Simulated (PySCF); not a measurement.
Gas-phase reaction: 3 SnH₃F + C₂HF₃ = 3 SnH₂F₂ + 2 CH₂

Method: PySCF energies plus ideal-gas RRHO corrections (1 bar). † marks an energy on the PBE0/def2-TZVP geometry and frequencies; other levels use their own. Open shells (unrestricted): CH₂ (multiplicity 3); the rest are closed-shell singlets. B3LYP is the form with VWN-RPA correlation. Sn: scalar-relativistic def2 core potential, no spin-orbit coupling. SnH₃F, SnH₂F₂: computed as isolated molecules; such fragments, hydroxides, amides, oligomers or adducts are transient or little studied in the gas. The harmonic model lacks anharmonicity and excited electronic states, which grow with temperature; levels with a mode under 35 cm⁻¹ are left out.

```json
[
 {"level": "B3LYP/def2-TZVP†", "ΔE electronic, kJ": "340", "ΔH°(298 K), kJ": "329", "ΔS°(298 K), J/K": "181", "ΔG°(1400 K), kJ": "66"},
 {"level": "BLYP/def2-TZVP†", "ΔE electronic, kJ": "341", "ΔH°(298 K), kJ": "330", "ΔS°(298 K), J/K": "181", "ΔG°(1400 K), kJ": "67"},
 {"level": "HF/def2-TZVP†", "ΔE electronic, kJ": "82", "ΔH°(298 K), kJ": "71", "ΔS°(298 K), J/K": "181", "ΔG°(1400 K), kJ": "-192"},
 {"level": "M06-2X/def2-TZVP†", "ΔE electronic, kJ": "297", "ΔH°(298 K), kJ": "287", "ΔS°(298 K), J/K": "181", "ΔG°(1400 K), kJ": "23"},
 {"level": "PBE0/def2-SVP†", "ΔE electronic, kJ": "429", "ΔH°(298 K), kJ": "418", "ΔS°(298 K), J/K": "181", "ΔG°(1400 K), kJ": "155"},
 {"level": "PBE0/def2-TZVP", "ΔE electronic, kJ": "352", "ΔH°(298 K), kJ": "341", "ΔS°(298 K), J/K": "181", "ΔG°(1400 K), kJ": "78"}
]
```
ΔH° is lowest at HF/def2-TZVP† and highest at PBE0/def2-SVP†. No reference value is set beside these.
